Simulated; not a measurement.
Relaxation of [borazine]+ (multiplicity 4). Method: PBE0/def2-TZVP, unrestricted.

Input:
```yaml
crystal:
  periodic: [false, false, false]
  atoms:
    - { symbol: B, position_ang: [0.9959, -1.0266, -0.1362] }
    - { symbol: N, position_ang: [1.3363, 0.2808, 0.2473] }
    - { symbol: B, position_ang: [0.4012, 1.3078, 0.3491] }
    - { symbol: N, position_ang: [-0.9811, 1.0426, 0.0942] }
    - { symbol: B, position_ang: [-1.366, -0.2824, -0.2705] }
    - { symbol: N, position_ang: [-0.4023, -1.2986, -0.3711] }
    - { symbol: H, position_ang: [1.7817, -1.9164, -0.1936] }
    - { symbol: H, position_ang: [2.3036, 0.4845, 0.4297] }
    - { symbol: H, position_ang: [0.7323, 2.4343, 0.6355] }
    - { symbol: H, position_ang: [-1.6088, 1.7464, 0.1774] }
    - { symbol: H, position_ang: [-2.5418, -0.5459, -0.4182] }
    - { symbol: H, position_ang: [-0.6511, -2.2266, -0.5435] }
basis:
  gaussian: { orbitals: def2-TZVP }
hamiltonian:
  xc: pbe0
total_charge: 1
magnetization:
  spin_polarized: true
  initial_magnetization: 3
relax:
  f_tol: 0.004
  max_steps: 150
  escape_saddle: false
```

Output:

```
[...]
the calculation of the forces begins
reference -6583.16257733 eV, -241.9267624889 hartree; 22, 19 occupied and 200, 203 virtual orbitals, 1236 factors
relax step  13: F+E_penalty+E_count = -6583.16253747 eV  Δ(F+E_penalty+E_count) = -5.784e-3 eV  max|allowed force component| = 8.756e-1 eV/Å  Δτ_max = 0.1999 Å  (41 SCF iters, accepted)
these checks for a lower state are left out or cut short: starts, cluster_reference, orbital_swaps, neighbouring_geometries, increment
integrals: 0.14 GiB planned
1236 factors; their error is unknown
mean field: 1.69 GiB planned
mean field -6583.22318216 eV, -241.9289896756 hartree, gradient 2.4e-5 eV, S^2 3.762311; 0 other end points of the search recorded, 0 dependent functions left out
the calculation of the forces begins
reference -6583.22322205 eV, -241.9289911412 hartree; 22, 19 occupied and 200, 203 virtual orbitals, 1236 factors
relax step  14: F+E_penalty+E_count = -6583.22318216 eV  Δ(F+E_penalty+E_count) = -6.064e-2 eV  max|allowed force component| = 6.159e-1 eV/Å  Δτ_max = 0.1425 Å  (39 SCF iters, accepted)
these checks for a lower state are left out or cut short: starts, cluster_reference, orbital_swaps, neighbouring_geometries, increment
integrals: 0.14 GiB planned
1236 factors; their error is unknown
mean field: 1.69 GiB planned
mean field evaluation 192: about -6583.2146 eV, gradient 2.2e-5 eV
mean field -6583.21459973 eV, -241.9286742768 hartree, gradient 2.2e-5 eV, S^2 3.762461; 0 other end points of the search recorded, 0 dependent functions left out
the calculation of the forces begins
reference -6583.21463939 eV, -241.9286757343 hartree; 22, 19 occupied and 200, 203 virtual orbitals, 1236 factors
relax step  15: F+E_penalty+E_count = -6583.21459973 eV  Δ(F+E_penalty+E_count) = +8.582e-3 eV  max|allowed force component| = 6.271e-1 eV/Å  Δτ_max = 0.1081 Å  (37 SCF iters, rejected (line search))
these checks for a lower state are left out or cut short: starts, cluster_reference, orbital_swaps, neighbouring_geometries, increment
integrals: 0.14 GiB planned
1236 factors; their error is unknown
mean field: 1.69 GiB planned
mean field -6583.27254533 eV, -241.9308037385 hartree, gradient 2.6e-5 eV, S^2 3.762135; 0 other end points of the search recorded, 0 dependent functions left out
the calculation of the forces begins
reference -6583.27258524 eV, -241.9308052053 hartree; 22, 19 occupied and 200, 203 virtual orbitals, 1236 factors
relax step  16: F+E_penalty+E_count = -6583.27254533 eV  Δ(F+E_penalty+E_count) = -4.936e-2 eV  max|allowed force component| = 1.629e-1 eV/Å  Δτ_max = 0.0540 Å  (37 SCF iters, accepted)
these checks for a lower state are left out or cut short: starts, cluster_reference, orbital_swaps, neighbouring_geometries, increment
integrals: 0.14 GiB planned
1236 factors; their error is unknown
mean field: 1.69 GiB planned
mean field -6583.26913898 eV, -241.9306785574 hartree, gradient 2.5e-5 eV, S^2 3.762078; 0 other end points of the search recorded, 0 dependent functions left out
the calculation of the forces begins
reference -6583.26917894 eV, -241.9306800258 hartree; 22, 19 occupied and 200, 203 virtual orbitals, 1236 factors
relax step  17: F+E_penalty+E_count = -6583.26913898 eV  Δ(F+E_penalty+E_count) = +3.406e-3 eV  max|allowed force component| = 1.923e-1 eV/Å  Δτ_max = 0.0636 Å  (38 SCF iters, rejected (line search))
these checks for a lower state are left out or cut short: starts, cluster_reference, orbital_swaps, neighbouring_geometries, increment
integrals: 0.14 GiB planned
1236 factors; their error is unknown
mean field: 1.69 GiB planned
mean field -6583.27290334 eV, -241.9308168952 hartree, gradient 1.9e-5 eV, S^2 3.762046; 0 other end points of the search recorded, 0 dependent functions left out
the calculation of the forces begins
reference -6583.27294330 eV, -241.9308183636 hartree; 22, 19 occupied and 200, 203 virtual orbitals, 1236 factors
relax step  18: F+E_penalty+E_count = -6583.27290334 eV  Δ(F+E_penalty+E_count) = -3.580e-4 eV  max|allowed force component| = 9.645e-2 eV/Å  Δτ_max = 0.0318 Å  (37 SCF iters, accepted)
these checks for a lower state are left out or cut short: starts, cluster_reference, orbital_swaps, neighbouring_geometries, increment
integrals: 0.14 GiB planned
1236 factors; their error is unknown
mean field: 1.69 GiB planned
mean field -6583.27517628 eV, -241.9309004241 hartree, gradient 1.7e-5 eV, S^2 3.762059; 0 other end points of the search recorded, 0 dependent functions left out
the calculation of the forces begins
reference -6583.27521620 eV, -241.9309018913 hartree; 22, 19 occupied and 200, 203 virtual orbitals, 1236 factors
relax step  19: F+E_penalty+E_count = -6583.27517628 eV  Δ(F+E_penalty+E_count) = -2.273e-3 eV  max|allowed force component| = 1.499e-2 eV/Å  Δτ_max = 0.0208 Å  (37 SCF iters, accepted)
these checks for a lower state are left out or cut short: starts, cluster_reference, orbital_swaps, neighbouring_geometries, increment
integrals: 0.14 GiB planned
1236 factors; their error is unknown
mean field: 1.69 GiB planned
mean field evaluation 224: about -6583.2752 eV, gradient 8.2e-4 eV
mean field -6583.27520923 eV, -241.9309016350 hartree, gradient 1.0e-5 eV, S^2 3.762065; 0 other end points of the search recorded, 0 dependent functions left out
the calculation of the forces begins
reference -6583.27524915 eV, -241.9309031021 hartree; 22, 19 occupied and 200, 203 virtual orbitals, 1236 factors
relax step  20: F+E_penalty+E_count = -6583.27520923 eV  Δ(F+E_penalty+E_count) = -3.295e-5 eV  max|allowed force component| = 5.881e-3 eV/Å  Δτ_max = 0.0037 Å  (31 SCF iters, accepted)
these checks for a lower state are left out or cut short: starts, cluster_reference, orbital_swaps, neighbouring_geometries, increment
integrals: 0.14 GiB planned
1236 factors; their error is unknown
mean field: 1.69 GiB planned
mean field -6583.27521675 eV, -241.9309019115 hartree, gradient 1.1e-5 eV, S^2 3.762063; 0 other end points of the search recorded, 0 dependent functions left out
the calculation of the forces begins
reference -6583.27525667 eV, -241.9309033786 hartree; 22, 19 occupied and 200, 203 virtual orbitals, 1236 factors
relax step  21: F+E_penalty+E_count = -6583.27521675 eV  Δ(F+E_penalty+E_count) = -7.526e-6 eV  max|allowed force component| = 4.370e-3 eV/Å  Δτ_max = 0.0012 Å  (30 SCF iters, accepted)
these checks for a lower state are left out or cut short: starts, cluster_reference, orbital_swaps, neighbouring_geometries, increment
integrals: 0.14 GiB planned
1236 factors; their error is unknown
mean field: 1.69 GiB planned
mean field -6583.27521925 eV, -241.9309020031 hartree, gradient 2.1e-5 eV, S^2 3.762061; 0 other end points of the search recorded, 0 dependent functions left out
the calculation of the forces begins
reference -6583.27525917 eV, -241.9309034702 hartree; 22, 19 occupied and 200, 203 virtual orbitals, 1236 factors
relax step  22: F+E_penalty+E_count = -6583.27521925 eV  Δ(F+E_penalty+E_count) = -2.493e-6 eV  max|allowed force component| = 1.328e-3 eV/Å  Δτ_max = 0.0005 Å  (27 SCF iters, accepted)
integrals: 0.14 GiB planned
1236 factors; their error is unknown
mean field: 1.69 GiB planned
mean field evaluation 256: about -6583.2752 eV, gradient 3.4e-3 eV
mean field -6583.27521925 eV, -241.9309020031 hartree, gradient 2.1e-5 eV, S^2 3.762061; 1 other end points of the search recorded, 0 dependent functions left out
the calculation of the forces begins
reference -6583.27525917 eV, -241.9309034702 hartree; 22, 19 occupied and 200, 203 virtual orbitals, 1236 factors
Total energy: -6583.27525917 eV, -241.9309034702 hartree
Atom 0 at     1.099382    -1.191416    -0.057254 Å, force     0.000284    -0.000384    -0.000765 eV/Å
Atom 1 at     1.440906     0.276576    -0.082048 Å, force     0.000414     0.000018    -0.000040 eV/Å
Atom 2 at     0.455075     1.294564     0.354179 Å, force    -0.000570    -0.000078     0.000747 eV/Å
Atom 3 at    -0.903421     0.930498     0.180700 Å, force     0.000247     0.000294    -0.001175 eV/Å
Atom 4 at    -1.353265    -0.345928    -0.239491 Å, force    -0.000493     0.000713     0.001328 eV/Å
Atom 5 at    -0.283751    -1.287643    -0.648958 Å, force     0.000318    -0.000485     0.000210 eV/Å
Atom 6 at     0.944013    -1.461004     1.159869 Å, force    -0.000306     0.000090     0.000397 eV/Å
Atom 7 at     2.365832     0.570263    -0.395861 Å, force     0.000025     0.000056    -0.000139 eV/Å
Atom 8 at     0.816973     2.313560     0.841911 Å, force     0.000105     0.000472    -0.000160 eV/Å
Atom 9 at    -1.606206     1.602855     0.463665 Å, force     0.000209    -0.000744     0.000346 eV/Å
Atom 10 at    -2.489624    -0.686401    -0.242989 Å, force    -0.000254     0.000024    -0.000593 eV/Å
Atom 11 at    -0.486014    -2.016024    -1.333623 Å, force     0.000020     0.000024    -0.000155 eV/Å
Dipole moment:    -0.106516     0.178436    -0.168878 e Å
```

Vibrations at the relaxed geometry, end of the output:

```
Atom 4 at    -1.353265    -0.345927    -0.239491 Å, force    -0.000733     0.000844     0.001240 eV/Å
Atom 5 at    -0.283751    -1.287643    -0.648958 Å, force     0.000948    -0.000844     0.000358 eV/Å
Atom 6 at     0.944013    -1.461004     1.159869 Å, force    -0.000317    -0.000010     0.000430 eV/Å
Atom 7 at     2.365832     0.570263    -0.395861 Å, force     0.000014     0.000045    -0.000160 eV/Å
Atom 8 at     0.816973     2.313560     0.841911 Å, force     0.000122     0.000479    -0.000145 eV/Å
Atom 9 at    -1.606206     1.602855     0.463665 Å, force     0.000215    -0.000747     0.000395 eV/Å
Atom 10 at    -2.489624    -0.686401    -0.242989 Å, force    -0.000261     0.000031    -0.000564 eV/Å
Atom 11 at    -0.486014    -2.016024    -1.333624 Å, force    -0.000007     0.000035    -0.000155 eV/Å
Dipole moment:    -0.106519     0.178441    -0.168877 e Å
Vibrations: 135.60 252.57 339.71 427.24 472.16 556.28 573.11 742.10 787.35 798.19 800.24 852.76 861.30 889.20 928.39 932.64 987.60 1036.66 1041.80 1223.58 1253.31 1281.19 1313.71 1431.05 2088.92 2707.61 2709.86 3503.72 3505.56 3587.97 cm⁻¹, zero-point energy 2.357025 eV
```

Outcome: the intended bonds are there; minimum. At this level the state lies 423.8 kJ/mol above the end found at multiplicity 2. <S²> = 3.76. Bonds are judged by distance (1.2 times the sum of covalent radii, 1.32 for bridging hydrogen, 1.5 where pieces are held stiffly; atoms across a flat four-ring of two O, N, S or halogen bridges, and doubly bridged s-block atoms, are not joined).
